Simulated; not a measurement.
Born–Oppenheimer molecular dynamics of BCl$_{2}$H$_{4}$NO (9 atoms, charge 0, multiplicity 1). It starts at the highest image of a converged band. Of that band: Neighbouring images differ by up to 1.4 eV, so the band resolves the path poorly. A vibrational analysis at the climbing image gives one clearly imaginary mode, 1353i cm⁻¹: a first-order saddle point.

These are results of RKS PBE0-D4/def2-mTZVP, not measurements.

* ensemble: NVE (velocity Verlet)
* time step: 0.5 fs
* steps asked: 200
* starting velocities drawn for: 100 K
* seed: 11382

Frames 1 fs apart, positions in Å.

Velocities at 75 fs (Å/ps):

```
B -4.67 -0.71 -2.08
N 2.76 1.01 -7.33
H 3.20 7.69 26.56
H -0.98 59.54 3.95
Cl 3.61 0.53 0.18
Cl -4.06 0.91 0.42
O 0.14 -6.53 5.33
H 30.20 -2.69 28.00
H -7.25 -17.97 -39.99
```

```xyz
9
Properties=species:S:1:pos:R:3 time_fs=75 energy_less_start_eV=-0.504 T=657
B -0.233 0.283 0.223
N 0.038 0.138 1.689
H -0.211 -0.853 1.863
H 1.021 -0.070 1.887
Cl 1.249 -0.453 -0.473
Cl -1.721 -0.666 -0.017
O -0.479 1.631 -0.125
H 0.026 2.001 -0.854
H -0.349 0.663 2.399
9
Properties=species:S:1:pos:R:3 time_fs=76 energy_less_start_eV=-0.570 T=732
B -0.238 0.283 0.220
N 0.042 0.137 1.682
H -0.212 -0.843 1.890
H 1.022 -0.003 1.891
Cl 1.253 -0.453 -0.473
Cl -1.725 -0.666 -0.017
O -0.479 1.625 -0.120
H 0.057 1.997 -0.825
H -0.364 0.655 2.368
9
Properties=species:S:1:pos:R:3 time_fs=77 energy_less_start_eV=-0.757 T=935
B -0.243 0.285 0.215
N 0.047 0.134 1.676
H -0.220 -0.829 1.916
H 1.030 0.075 1.894
Cl 1.257 -0.453 -0.473
Cl -1.730 -0.665 -0.017
O -0.478 1.619 -0.114
H 0.087 1.991 -0.797
H -0.395 0.670 2.357
9
Properties=species:S:1:pos:R:3 time_fs=78 energy_less_start_eV=-0.906 T=1097
B -0.249 0.289 0.209
N 0.053 0.128 1.672
H -0.230 -0.813 1.941
H 1.045 0.161 1.896
Cl 1.262 -0.453 -0.474
Cl -1.735 -0.665 -0.016
O -0.478 1.613 -0.109
H 0.118 1.983 -0.767
H -0.438 0.702 2.357
9
Properties=species:S:1:pos:R:3 time_fs=79 energy_less_start_eV=-0.908 T=1101
B -0.254 0.293 0.202
N 0.059 0.122 1.671
H -0.239 -0.800 1.966
H 1.060 0.250 1.897
Cl 1.266 -0.453 -0.475
Cl -1.741 -0.666 -0.017
O -0.477 1.609 -0.104
H 0.149 1.974 -0.737
H -0.483 0.739 2.354
9
Properties=species:S:1:pos:R:3 time_fs=80 energy_less_start_eV=-0.826 T=1013
B -0.260 0.297 0.194
N 0.066 0.117 1.673
H -0.244 -0.792 1.989
H 1.070 0.338 1.896
Cl 1.272 -0.453 -0.476
Cl -1.747 -0.666 -0.017
O -0.476 1.605 -0.099
H 0.178 1.965 -0.706
H -0.522 0.771 2.337
9
Properties=species:S:1:pos:R:3 time_fs=81 energy_less_start_eV=-0.766 T=948
B -0.265 0.301 0.185
N 0.072 0.113 1.678
H -0.242 -0.790 2.014
H 1.068 0.420 1.894
Cl 1.277 -0.454 -0.478
Cl -1.754 -0.667 -0.017
O -0.475 1.603 -0.094
H 0.206 1.956 -0.675
H -0.549 0.791 2.303
9
Properties=species:S:1:pos:R:3 time_fs=82 energy_less_start_eV=-0.782 T=964
B -0.269 0.305 0.177
N 0.077 0.112 1.686
H -0.232 -0.792 2.039
H 1.052 0.490 1.890
Cl 1.282 -0.454 -0.480
Cl -1.761 -0.669 -0.018
O -0.474 1.602 -0.090
H 0.233 1.949 -0.644
H -0.562 0.798 2.252
9
Properties=species:S:1:pos:R:3 time_fs=83 energy_less_start_eV=-0.846 T=1033
B -0.274 0.306 0.169
N 0.082 0.113 1.696
H -0.211 -0.798 2.064
H 1.022 0.546 1.885
Cl 1.288 -0.455 -0.482
Cl -1.768 -0.670 -0.018
O -0.472 1.602 -0.086
H 0.258 1.944 -0.613
H -0.564 0.791 2.188
9
Properties=species:S:1:pos:R:3 time_fs=84 energy_less_start_eV=-0.871 T=1060
B -0.277 0.306 0.161
N 0.085 0.116 1.708
H -0.178 -0.802 2.090
H 0.984 0.587 1.881
Cl 1.294 -0.455 -0.485
Cl -1.776 -0.672 -0.019
O -0.470 1.604 -0.083
H 0.282 1.942 -0.582
H -0.561 0.777 2.119
9
Properties=species:S:1:pos:R:3 time_fs=85 energy_less_start_eV=-0.817 T=1003
B -0.280 0.303 0.154
N 0.088 0.120 1.721
H -0.135 -0.804 2.115
H 0.947 0.615 1.880
Cl 1.300 -0.456 -0.488
Cl -1.784 -0.674 -0.020
O -0.469 1.608 -0.080
H 0.304 1.943 -0.551
H -0.564 0.763 2.055
9
Properties=species:S:1:pos:R:3 time_fs=86 energy_less_start_eV=-0.784 T=968
B -0.282 0.299 0.148
N 0.091 0.124 1.734
H -0.082 -0.801 2.139
H 0.920 0.634 1.884
Cl 1.306 -0.457 -0.491
Cl -1.792 -0.677 -0.021
O -0.467 1.613 -0.078
H 0.324 1.948 -0.520
H -0.584 0.759 2.004
```

Of the whole run (100 fs, mean temperature of the second half 886 K): The conserved energy stayed within 0.38 meV per atom of its start (net change 0.039 meV per atom), so the integration is sound. The kinetic energy rose, since the run started high on the potential surface and went downhill. A run of 0.1 ps of so small a system gives no equilibrium averages. The orbitals stay closed-shell, which can raise the energy where a bond breaks towards radicals; this wasn't checked here.

Time of the run: 5.7 min on 4 threads of Arm Neoverse V1 (shared host), peak memory 0.28 GiB.
